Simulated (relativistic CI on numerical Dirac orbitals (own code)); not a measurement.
# Fm XXXIX: sensitivity of the levels to the model

Base calculation: Dirac-Coulomb-Breit CI, orbitals from a KLI potential per configuration, QED by a radiative potential, unscaled Slater integrals.

Configurations in the expansion (outside the closed core [Kr]): 4d10 4f14 5s2, 4d10 4f14 5s 5p, 4d10 4f14 5s 5d, 4d10 4f14 5s 5f, 4d10 4f14 5p 5d, 4d10 4f13 5s2 5p, 4d10 4f14 5s 5g, 4d10 4f13 5s2 5d, 4d10 4f14 5s 6s, 4d10 4f14 5p 5g, 4d10 4f14 5d 5f, 4d10 4f14 5s 6p, 4d10 4f13 5s2 5f, 4d10 4f14 5s 6d, 4d9 4f14 5s2 5p, 4d10 4f13 5s2 6s, 4d10 4f14 5s 6f, 4d10 4f14 5p2, 4d10 4f13 5p3, 4d10 4f13 5p2 5d, 4d10 4f14 5d2, 4d10 4f13 5p 5d2, 4d10 4f13 5d3, 4d10 4f14 5f2, 4d10 4f13 5p 5f2, 4d10 4f13 5d 5f2, 4d10 4f14 5p 5f, 4d10 4f13 5p2 5f, 4d10 4f13 5p 5d 5f, 4d10 4f14 5g2, 4d10 4f13 5p 5g2, 4d10 4f13 5d 5g2, 4d10 4f14 5d 5g, 4d10 4f13 5p 5d 5g, 4d10 4f13 5d2 5g. Double excitations out of closed p, d and f shells are left out; levels of such configurations are missing from the list, as are those of other unlisted configurations, and high levels can miss mixing partners. These lack a partner that the ground configuration has and come out too high: 4d9 4f14 5s2 5p, 4d10 4f13 5s2 6s, 4d10 4f13 5s2 5f.

Variants: (1) QED terms removed; (2) configuration mixing switched off. Shifts of the energy above 4d10 4f14 5s2 1S_0, in eV, for the lowest level and the first level of each name with at least 55 % of one term (blank where a level changes its place among those of its configuration and J or its character, or is not in the variant):

```tsv
Level	Base	Δ(1)	Δ(2)
4d10 4f14 5s2 1S_0	0.000	0.000	0.000
4d10 4f14 5s 5p 3P°_0	76.072	+1.103	-1.050
4d10 4f14 5s 5p 3P°_1	82.188	+1.104	-0.744
4d10 4f14 5p2 3P_0	171.762	+2.232	-0.590
4d10 4f14 5s 5p 3P°_2	204.628	+1.089	-0.993
4d10 4f14 5s 5p 1P°_1	216.806	+1.095	-0.180
4d10 4f14 5p2 3P_1	294.450	+2.228	-0.182
4d10 4f14 5p2 1D_2	295.782	+2.201	+1.869
4d10 4f13 5s2 5p 3D_3	322.315	-0.415	-0.660
4d10 4f14 5s 5d 3D_1	340.334	+1.377	-0.335
4d10 4f13 5s2 5p 3G_3	341.392	-0.480	-0.663
4d10 4f14 5s 5d 3D_3	363.620	+1.329	-0.289
4d10 4f14 5s 5d 1D_2	369.041		
4d10 4f14 5p 5d 3F°_2	421.512	+2.515	-0.675
```

At this charge energies of transitions that change n are usually good to better than 1 %, and those within a shell (Δn = 0) to a few per cent.

Ionisation energy from the two ground configurations alone: base 1549.83 eV; QED terms removed 1551.18 eV. The NIST ASD value (theoretical) is 1550 eV.

LS names give the leading component of a level, which can be under half, so a name can repeat, a term be missing and a line seem to break the LS rules.

Cost: 3 timed runs behind this needed 14 to 18 s of wall time each, on one thread of Arm Neoverse V2. The hosts were shared with other jobs, which can slow a run.
